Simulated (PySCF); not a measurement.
Which level of theory gave which numbers?

Species: Ga(NH2Me)Cl3, CH5Cl3GaN.
Cartesian coordinates in Å at the PBE0-D3(BJ)/def2-SVP level; atoms count from 1:
```
atom  x, y, z in Å
Ga1   -0.1915   -0.4222   -1.5158
N2    -0.2227   -0.4401    0.5405
C3     0.3998    0.7367    1.1628
H4     0.2304   -1.3049    0.8433
H5    -1.2054   -0.5249    0.8100
H6     0.3420    0.6999    2.2599
H7     1.4501    0.7831    0.8463
H8    -0.1104    1.6351    0.7916
Cl9    1.9370   -0.3903   -1.9013
Cl10  -1.2799    1.4053   -1.9013
Cl11  -1.2515   -2.2633   -1.9052
```

The closed-shell ground state was solved 3 times with PySCF (density fitting, gas phase), always in the pcSseg-1 (pcSseg-2 on Ga) basis (194 functions), with these functionals: B3LYP, PBE and PBE0. Relativistic effects, spin–orbit coupling among them, are left out although an element past zinc is present.

| row | total energy (Eh) | HOMO (eV) | LUMO (eV) | dipole (D) |
| --- | --- | --- | --- | --- |
| P | -3400.5417 | -7.18 | -1.43 | 6.36 |
| Q | -3401.6169 | -8.30 | -0.77 | 6.45 |
| R | -3400.6930 | -8.62 | -0.46 | 6.47 |

Question: Which functional belongs to which row?

Answer: P = PBE, Q = B3LYP, R = PBE0. By rising HOMO–LUMO gap: PBE (GGA) 5.75 eV; B3LYP (global hybrid, 20 % exact exchange) 7.53 eV; PBE0 (global hybrid, 25 % exact exchange) 8.16 eV. Total energies of different functionals aren't bounds to one another; each is stationary for its own functional.

Wall times with 11 atoms in the input: B3LYP/pcSseg-1 Ga:pcSseg-2 NMR shielding, 85 s; PBE0/pcSseg-1 Ga:pcSseg-2 NMR shielding, 2 min; PBE/pcSseg-1 Ga:pcSseg-2 NMR shielding, 2 min. They ran on one thread of Intel Xeon at 2.5 GHz. The times give a sense of scale, and aren't a controlled comparison. The hosts were shared with other jobs.
